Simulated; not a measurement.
Geometry optimisation, RKS PBE0/def2-SVP.

Input file:

```yaml
crystal:
  periodic: [false, false, false]
  atoms:
    - { symbol: "N", position_ang: [-0.92243, 0.77063, 0.33168] }
    - { symbol: Si, position_ang: [0.00888, -0.88451, 0.47522] }
    - { symbol: C, position_ang: [1.28689, -0.31327, -0.87772] }
    - { symbol: O, position_ang: [1.13177, 0.78655, -1.34849] }
    - { symbol: H, position_ang: [-0.93705, 1.34333, 1.17799] }
    - { symbol: H, position_ang: [-1.88635, 0.70598, -0.0024] }
    - { symbol: H, position_ang: [-0.37699, 1.29491, -0.39373] }
    - { symbol: H, position_ang: [0.52889, -0.88249, 1.83112] }
    - { symbol: H, position_ang: [-0.9527, -1.87143, 0.01664] }
    - { symbol: H, position_ang: [2.1191, -0.9497, -1.21029] }
total_charge: 1
basis:
  gaussian: { orbitals: def2-SVP }
hamiltonian:
  xc: pbe0
relax:
  f_tol: 0.015
  max_steps: 40
output:
  orbitals: {}
```

Run as:

```bash
$ dft run input.yaml --threads 1 --pin off --max-ram 2048MiB --backend cpu --events-out ev --progress --plain --runs-dir out
```

Where does it end, and by what steps?

The forces met the threshold. Limits of this set-up: the dipole of an ion depends on the origin. After 4 steps the energy has fallen by 0.049 eV; H8 moved furthest, 0.05 Å.

| step | energy less start (eV) | largest force component (eV/Å) | accepted |
| --- | --- | --- | --- |
| 0 | 0.0000 | 1.114 | yes |
| 1 | -0.0453 | 0.229 | yes |
| 2 | -0.0491 | 0.042 | yes |
| 3 | -0.0488 | 0.082 | no |
| 4 | -0.0493 | 0.013 | yes |

```xyz
10
Properties=species:S:1:pos:R:3
N -0.932 0.786 0.331
Si 0.004 -0.846 0.457
C 1.304 -0.312 -0.891
O 1.138 0.791 -1.355
H -0.941 1.352 1.187
H -1.901 0.709 0.002
H -0.378 1.301 -0.399
H 0.511 -0.922 1.846
H -0.952 -1.902 0.051
H 2.147 -0.957 -1.227
```

Whether the end is a true minimum wasn't checked by a vibrational analysis.

Time of the run: 38 s on 1 thread of Arm Neoverse N1, with other jobs on the host, peak memory 0.17 GiB.
